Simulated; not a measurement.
All values below come from frozen-core CCSDT(Q)/cc-pVDZ // PBE0-D3(BJ)/def2-TZVP.

Input:
```yaml
crystal:
  periodic: [false, false, false]
  atoms:
    - { symbol: N, position_ang: [1.145234, -0.060814, 0.015557] }
    - { symbol: Al, position_ang: [-0.83523, 0.044135, -0.011104] }
    - { symbol: H, position_ang: [2.173429, -0.114843, 0.029046] }
    - { symbol: H, position_ang: [-1.322482, -1.434501, 0.054043] }
    - { symbol: H, position_ang: [-1.160952, 1.566022, -0.087544] }
basis:
  gaussian: { orbitals: cc-pVDZ }
correlation:
  method: ccsdt_q
total_charge: 1
magnetization:
  spin_polarized: true
  initial_magnetization: 2
```

Output:

```
WARN dft: RAYON_NUM_THREADS=2 ignored (pool sized by the plan → 2); use --threads N
Functional definition: HF
872 factors; integrals over basis functions are off by at most 2.5e-7 eV
mean field evaluation 1: about -8095.1711 eV, gradient 2.9e1 eV
mean field evaluation 2: about -8095.1720 eV, gradient 2.9e1 eV
mean field evaluation 4: about -8102.6090 eV, gradient 6.9e0 eV
mean field evaluation 8: about -8103.5456 eV, gradient 1.6e-1 eV
mean field evaluation 16: about -8102.6072 eV, gradient 6.9e0 eV
mean field evaluation 32: about -8103.5458 eV, gradient 9.5e-2 eV
mean field evaluation 64: about -8095.7436 eV, gradient 5.3e0 eV
mean field evaluation 96: about -8094.7041 eV, gradient 4.2e0 eV
mean field evaluation 128: about -8095.4171 eV, gradient 1.1e-1 eV
mean field -8103.54570816 eV, -297.7998119943 hartree, gradient 2.9e-6 eV, S^2 2.019962; 1 other end points of the search recorded, 0 dependent functions left out
6 core orbitals not correlated
reference -8103.54570816 eV, -297.7998119943 hartree; 6, 4 occupied and 35, 37 virtual orbitals, 872 factors
second order -4.27859707 eV of doubles, -0.00000000 eV of singles
cycle   1  -4.97939304 eV  change   -7.0e-1 eV  update   6.1e-2
cycle   2  -5.30701447 eV  change   -3.3e-1 eV  update   2.6e-2
cycle   3  -5.34188190 eV  change   -3.5e-2 eV  update   1.2e-2
cycle   4  -5.35026639 eV  change   -8.4e-3 eV  update   7.0e-3
cycle   5  -5.35341908 eV  change   -3.2e-3 eV  update   3.6e-3
cycle   6  -5.35398788 eV  change   -5.7e-4 eV  update   2.0e-3
cycle   7  -5.35450527 eV  change   -5.2e-4 eV  update   9.5e-4
cycle   8  -5.35478100 eV  change   -2.8e-4 eV  update   4.1e-4
cycle   9  -5.35462925 eV  change    1.5e-4 eV  update   1.9e-4
cycle  10  -5.35454942 eV  change    8.0e-5 eV  update   8.3e-5
cycle  11  -5.35454871 eV  change    7.0e-7 eV  update   4.3e-5
cycle  12  -5.35456542 eV  change   -1.7e-5 eV  update   2.2e-5
cycle  13  -5.35457852 eV  change   -1.3e-5 eV  update   8.9e-6
cycle  14  -5.35457669 eV  change    1.8e-6 eV  update   4.3e-6
cycle  15  -5.35457280 eV  change    3.9e-6 eV  update   2.2e-6
cycle  16  -5.35457204 eV  change    7.7e-7 eV  update   8.8e-7
perturbative correction -0.00431782 eV, -0.0001586768 hartree
Total energy: -8108.90459801 eV, -297.9967475640 hartree
```
